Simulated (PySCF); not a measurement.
**Identify the compound**

An unknown has the formula C7H14O. Its calculated NMR data are:

$^{1}$H NMR (500 MHz, computed): δ 3.86 (m, 1H), 3.33 (s, 3H), 2.18 (m, 1H), 2.01 (m, 1H), 1.77 (m, 1H), 1.59 (m, 1H), 1.15 (d, 3H), 1.12 (d, 3H).

$^{13}$C{$^{1}$H} NMR (computed): δ 75.0 (CH), 57.0 (CH3), 43.6 (CH), 34.5 (CH2), 31.5 (CH), 24.9 (CH3), 16.8 (CH3).

PySCF 2.14 calculation with GFN2-xTB geometry and shieldings: GIAO PBE0/pcSseg-1; single conformer, no solvent model, averaged over atoms made equivalent by symmetry, fast rotation or ring inversion, non-relativistic.

Referencing at the same level of theory: TMS for $^{1}$H (σ = 31.72 ppm) and $^{13}$C (σ = 186.93 ppm).

Problem. What is the structure?

Solution. 
The formula gives 1 degree of unsaturation (1 ring in the answer). 7 carbon signals for 7 carbons: no two carbons are equivalent. Carbon types of the structure: 3 × CH, 1 × CH2, 3 × CH3, which accounts for all hydrogens. δC 75.0: sp3 CH bonded to O; the inductive effect lowers its shielding. δC 57.0: methyl carbon bonded to O; deshielded by the electronegative neighbour. δC 43.6, 31.5: sp3 CH in a ring; aliphatic region, no heteroatom directly attached. δC 34.5: sp3 CH2 in a ring; a saturated carbon with 2 carbon neighbours and no heteroatom attached. δC 24.9, 16.8: methyl carbon; aliphatic region, no heteroatom directly attached. δH 3.33: hydrogen on a methyl carbon bonded to O; its carbon carries O, an electronegative neighbour. δH 1.15, 1.12: hydrogen on a methyl carbon; far from electronegative atoms and π systems.

The compound is `[C@@H]1(C)[C@H](OC)C[C@H]1C`.

The data come from this structure; uniqueness wasn't tested.

Shifts are as computed. Against solution values, carbons near 30 ppm lie about +3 ppm off and those near 130 ppm about +5 ppm. Of 1211 compounds with measured shifts, 218 miss one by over three times the rms of a fit or turn the order of signals round; such compounds aren't used in these exercises. Multiplicities follow the n + 1 count of equivalent neighbours, as no J values were calculated; m marks all less simple cases, F and P coupling included.

Time and hardware: the PBE0/pcSseg-1 NMR shielding run behind this (22 atoms in its input) took 36 s of wall time on one thread (processor not recorded).
